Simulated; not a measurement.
The numbers below are computed, except where a source is named.
All-electron atom: Ds in [Rn] 5f14 6d9 7s1 (a chosen configuration; the ground configuration is not known). Level of theory: Dirac Kohn-Sham, BLYP, spin-unpolarised, spherical densities, finite nucleus; open shells are shared between the two j in proportion to 2j + 1; Fermi nuclear charge, rms radius 6.05 fm (estimated from 0.836 A^(1/3) + 0.57 fm) (a radial shooting solver on a logarithmic mesh with Libxc functionals).

X-ray form factor f0, the Fourier transform of the density (f0(0) = 110):

sin(theta)/lambda (1/angstrom),f0 (electrons)
0.05,108.566
0.1,104.795
0.15,99.773
0.2,94.390
0.25,89.120
0.3,84.149
0.4,75.254
0.5,67.673
0.6,61.230
0.8,51.102
1,43.739
1.25,37.086
1.5,32.064
2,24.258

Cost: the calculation behind this took 0.29 s (wall time) on one thread (processor not recorded).
